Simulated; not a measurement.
Molecule: trihydroxy(methoxy)silane, CH₆O₄Si (charge 0, singlet). SMILES: CO[Si](O)(O)O
Coordinates optimised at B3LYP-D3(BJ)/def2-TZVP:
```
Si
O 1 1.6271
C 2 1.4221 1 124.75
H 3 1.0895 2 107.89 1 173.89
H 3 1.0920 4 109.19 2 120.76
H 3 1.0932 4 108.86 5 118.89
O 1 1.6353 2 106.66 3 -48.82
H 7 0.9601 1 117.40 2 160.97
O 1 1.6356 2 106.72 3 -172.55
H 9 0.9604 1 117.18 2 36.87
O 1 1.6374 2 115.32 3 69.05
H 11 0.9605 1 117.00 2 81.72
```
Charge 0, spin multiplicity 1.

CCSD(T) with the program in growing basis sets, 38 correlated electrons. Correlated levels leave the core frozen unless marked. UHF or UKS for open shells. No spin-orbit coupling. No relativistic terms. Costs are ratios of core time to the smallest set, on shared machines of one kind, and rough; they hold the program's checks for lower states.

```tsv
basis	functions	cost over smallest	E(corr) (Eh)	electronic atomisation energy (kcal/mol)
cc-pV(D+d)Z	123	1×	-1.0358	1061.4
cc-pV(T+d)Z	273	30×	-1.3149	1148.4
```

Formally CCSD grows as o²v⁴ and (T) as o³v⁴; with o = 19 and v going from 94 to 244 both grow 45-fold in the last step, while integrals and the mean field grow more slowly. That step adds 279.1 mEh of correlation energy and 87.0 kcal/mol to the atomisation energy.
